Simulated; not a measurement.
`C#C[Si](N)(O)S` and `N[SiH](O)S` differ in one atom or group.

PBE0-D4/def2-TZVP geometries, multiplicity 1. Each molecule was computed in one conformer, which needn't be the lowest.

```tsv
property	`C#C[Si](N)(O)S`
HOMO–LUMO gap (B3LYP/def2-TZVPP) / eV	6.77
HOMO energy (ωB97M-V/def2-TZVPP) / eV	-9.62
HOMO–LUMO gap (PBE0/def2-TZVPP) / eV	7.24
LUMO energy (B3LYP/def2-TZVPP) / eV	-0.38
HOMO energy (PBE/def2-TZVPP) / eV	-6.16
zero-point energy (PBE0-D4/def2-TZVP) / kJ/mol	184.0
```

(1) What does the change do to each property? (An estimate is asked.)

Results:

(1) Computed: 
```csv
property,`N[SiH](O)S`,shift
HOMO–LUMO gap (B3LYP/def2-TZVPP) / eV,7.29,0.52
HOMO energy (ωB97M-V/def2-TZVPP) / eV,-9.61,0.01
HOMO–LUMO gap (PBE0/def2-TZVPP) / eV,7.86,0.62
LUMO energy (B3LYP/def2-TZVPP) / eV,0.15,0.53
HOMO energy (PBE/def2-TZVPP) / eV,-6.12,0.04
zero-point energy (PBE0-D4/def2-TZVP) / kJ/mol,155.0,-29.0
```

The zero-point energy changes by -29.0 kJ/mol with -6 modes.

Positive LUMOs are unbound, so they and the gaps depend on the basis.

B3LYP here is the variant with VWN-RPA as its local correlation; programs differ in this.

Wall times of runs on species here (9 to 11 atoms): PBE0-D4/def2-TZVPP single point (2 runs), 4.2 to 4.3 s each; PBE0-D4/def2-TZVP vibrational analysis (2 runs), 2.4 to 3.8 min each. They ran on 2 to 4 threads of Arm Neoverse V1. The hosts were shared, and the program was a development build.
